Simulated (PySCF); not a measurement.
H₄BFGeO, singlet, at a GFN2-xTB geometry.

The PySCF input:
```python
from pyscf import gto, scf, dft, solvent

mol = gto.Mole()
mol.atom = '''
    B     0.00235582   -0.84864215    0.56650365
    F    -0.93448244   -1.79367445    0.42627978
    Ge   -0.00471211    0.82744114   -0.55294535
    H     0.14486823    0.59458299   -2.02019955
    H    -1.26064623    1.63029694   -0.46867480
    H     1.08275781    1.78548186   -0.21106223
    O     0.95491723   -1.03287540    1.46693055
    H     0.94303284   -1.83919413    1.98970695
'''
mol.basis = '6-31g'
mol.verbose = 4
mol.build()

mf = dft.RKS(mol)
mf.xc = 'pbe0'
mf = mf.PCM()
mf.with_solvent.method = 'IEF-PCM'
mf.with_solvent.eps = 35.688
mf.with_solvent.vdw_scale = 1.0
mf.kernel()
mf.analyze()
```

Question: What does this run give for the number of basis functions, dipole moment, HOMO energy, nuclear repulsion energy, HOMO-LUMO gap?

Answer: 
The number of basis functions comes out as 62. The dipole moment is 2.46 D and the HOMO energy comes out as -8.65 eV. The nuclear repulsion energy is 247.8621 Eh and the HOMO-LUMO gap is 8.76 eV.

Question: Roughly what does it cost on one core?

Answer: roughly 17 core-seconds.
